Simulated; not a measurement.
`[CH3][GeH]([SH])[Cl]` + HI → `[CH3][GeH]([Cl])[I]` + H₂S at 700 K and 1 bar (ligand exchange at a Ge–S bond).

Calculated with an electronic-structure code (gas phase, PBE0-D4/def2-TZVP geometries, no zero-point term in ΔE). CCSD(T)/CBS adds triple-zeta CCSD(T) − MP2 to the extrapolated MP2 energy (def2 sets, frozen cores). This one scheme is used for every species. def2 core potentials past Kr. For Ge, I outer-core shells are correlated without core-valence functions, which leaves a few kJ/mol of doubt a bond. Scalar relativity is left out up to krypton. Each species was taken in one conformer, which may not be the lowest.

| species | CCSD(T)/CBS energy (Eh) | H − E (kJ/mol) | S (J/(mol·K)) |
| --- | --- | --- | --- |
| `[CH3][GeH]([SH])[Cl]` | -2974.80654 | 220.3 | 467.7 |
| HI | -298.03592 | 34.6 | 231.7 |
| `[CH3][GeH]([Cl])[I]` | -2873.88412 | 190.9 | 464.2 |
| H₂S | -398.97279 | 64.8 | 236.9 |

H − E and S are ideal-gas, rigid-rotor, harmonic terms from PBE0-D4/def2-TZVP, for one conformer and one mirror image of each species. 1 Eh = 2625.50 kJ/mol, R = 8.31446 J/(mol·K).

**Question.** By hand: ΔE, ΔH, ΔS and ΔG.

**Answer.** ΔE = (-2873.88412) + (-398.97279) − (-2974.80654) − (-298.03592) = -0.01445 Eh = -37.9 kJ/mol. Δ(H − E) = 190.9 + 64.8 − 220.3 − 34.6 = 0.8, so ΔH = -37.1 kJ/mol. ΔS = 464.2 + 236.9 − 467.7 − 231.7 = 1.7 J/(mol·K). ΔG = -37.1 − 700 × (1.7)/1000 = -38.3 kJ/mol.

**Question.** By hand: the equilibrium constant, and the temperature at which ΔG would vanish if ΔH and ΔS stayed fixed.

**Answer.** log₁₀ K = −ΔG/(RT ln 10) = 2.9. ΔH and −TΔS have one sign here, so there is no such temperature.

The number of gas molecules stays the same, so ΔS is small and ΔH decides. A doubt of 5 kJ/mol in ΔE shifts log₁₀ K by 0.4 here. Other conformers and mirror images would add mixing entropy, several J/(mol·K) or more a flexible species. These are equilibria of isolated gas molecules and say nothing of rates. Largest T1 diagnostic: 0.010 (customary marks: 0.02 for closed shells, 0.045 for open ones).

ΔS is within the doubt of such terms, so its sign, and with it that verdict, could turn.

Wall times of runs on species here (2 to 9 atoms): PBE0-D4/def2-TZVP relaxation (4 runs), 0.6 to 18 s each on 2 to 4 threads, plus one NVIDIA H100 GPU for one of the runs; PBE0-D4/def2-TZVP vibrational analysis (4 runs), 2.9 s to 1.9 min each on 2 to 4 threads, plus one NVIDIA H100 GPU for one of the runs. They ran on AMD EPYC 7R13 or Intel Xeon at 2.6 GHz (where recorded). Some hosts and some GPUs were shared, and the program was a development build.
